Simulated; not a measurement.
Am V, configuration [Rn] 5f5. All-electron calculation, scalar-relativistic Kohn-Sham, LDA (Slater exchange, Perdew-Wang correlation), spin-unpolarised, spherical densities, point nucleus. Program: a radial shooting solver on a logarithmic mesh with Libxc functionals.

Unscreened Slater integrals over Kohn-Sham orbitals (eV).

integral    value
F0(5f,5f)  20.847
F2(5f,5f)  10.442
F4(5f,5f)  6.8320
F6(5f,5f)  5.0189
F0(5f,6p)  16.840
F2(5f,6p)  7.5999
G2(5f,6p)  4.9860
G4(5f,6p)  3.7149
F0(5f,6s)  19.138
G3(5f,6s)  6.1074
F0(5f,5d)  24.185
F2(5f,5d)  11.556
F4(5f,5d)  7.4639
G1(5f,5d)  13.761
G3(5f,5d)  8.5134
G5(5f,5d)  6.0800
F0(6p,6p)  14.998
F2(6p,6p)  8.2533
F0(6p,6s)  16.275
G1(6p,6s)  10.174
F0(6p,5d)  18.206
F2(6p,5d)  6.1761
G1(6p,5d)  1.8060
G3(6p,5d)  1.7394
F0(6s,6s)  18.143
F0(6s,5d)  21.294
G2(6s,5d)  3.7093
F0(5d,5d)  29.827
F2(5d,5d)  15.793
F4(5d,5d)  10.772

Derived for the open shells (J is the average intra-shell exchange parameter used in DFT+U). 5f: F4/F2 = 0.654, F6/F2 = 0.481, J = (286 F2 + 195 F4 + 250 F6)/6435 = 0.8661 eV.

Run time: the calculation behind this took 0.18 s on one thread (processor not recorded).
